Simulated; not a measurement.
Results of a calculation; reference values are marked as such.
All-electron atom: No4+ in [Rn] 5f11 7s1 (not the ground configuration).

Code: a radial shooting solver on a logarithmic mesh with Libxc functionals. Model: Dirac Kohn-Sham, LDA (Slater exchange, Perdew-Wang correlation), spin-unpolarised, spherical densities, point nucleus; open shells fill j = l - 1/2 first.

Energy parts (eV):
part                       energy
total                 -1001107.93
kinetic                1319464.83
electron-nucleus      -2667285.87
Hartree                 362052.72
exchange-correlation    -15339.61

Orbitals (lengths in bohr, moments of r in powers of bohr):
orbital	occ.	eigenvalue (eV)	<r^4>	small-component weight
1s1/2	2	-149949.3	1.098e-07	1.64e-01
2s1/2	2	-29216.25	0.00001407	3.94e-02
2p1/2	2	-28248.98	7.778e-06	3.96e-02
2p3/2	4	-21756.24	0.00001800	3.18e-02
3s1/2	2	-7647.644	0.0005012	1.37e-02
3p1/2	2	-7211.418	0.0004172	1.37e-02
3p3/2	4	-5675.190	0.0007657	1.14e-02
3d3/2	4	-5019.939	0.0004712	1.13e-02
3d5/2	6	-4730.105	0.0005555	1.07e-02
4s1/2	2	-2099.811	0.009700	5.18e-03
4p1/2	2	-1898.368	0.009633	5.07e-03
4p3/2	4	-1477.267	0.01646	4.18e-03
4d3/2	4	-1168.492	0.01626	3.96e-03
4d5/2	6	-1094.828	0.01867	3.76e-03
4f5/2	6	-687.6002	0.01690	3.42e-03
4f7/2	8	-666.8830	0.01804	3.34e-03
5s1/2	2	-531.0778	0.1536	1.84e-03
5p1/2	2	-447.0801	0.1759	1.73e-03
5p3/2	4	-335.0409	0.3042	1.39e-03
5d3/2	4	-214.3022	0.4509	1.16e-03
5d5/2	6	-197.7616	0.5264	1.09e-03
6s1/2	2	-117.0944	3.252	4.78e-04
6p1/2	2	-90.5183	4.766	3.99e-04
6p3/2	4	-70.5036	9.089	2.89e-04
5f5/2	6	-62.7686	2.018	6.57e-04
5f7/2	5	-60.0628	2.248	6.29e-04
6d3/2	0	-40.4546	27.22	1.67e-04
6d5/2	0	-38.6640	31.83	1.54e-04
7s1/2	1	-37.8451	73.73	1.09e-04
7p1/2	0	-30.8005	118.3	8.90e-05
7p3/2	0	-26.7675	190.4	7.42e-05
6f5/2	0	-17.6475	285.4	5.32e-05
6f7/2	0	-17.4981	297.3	5.31e-05

The highest occupied level is 7s1/2 at -37.845 eV. The configuration is held as typed, so some empty levels lie below it. The density falls to 0.001 e/bohr^3 at r = 3.69 bohr.

Time and hardware: the run behind this needed 0.26 s (wall time) on one thread (processor not recorded).
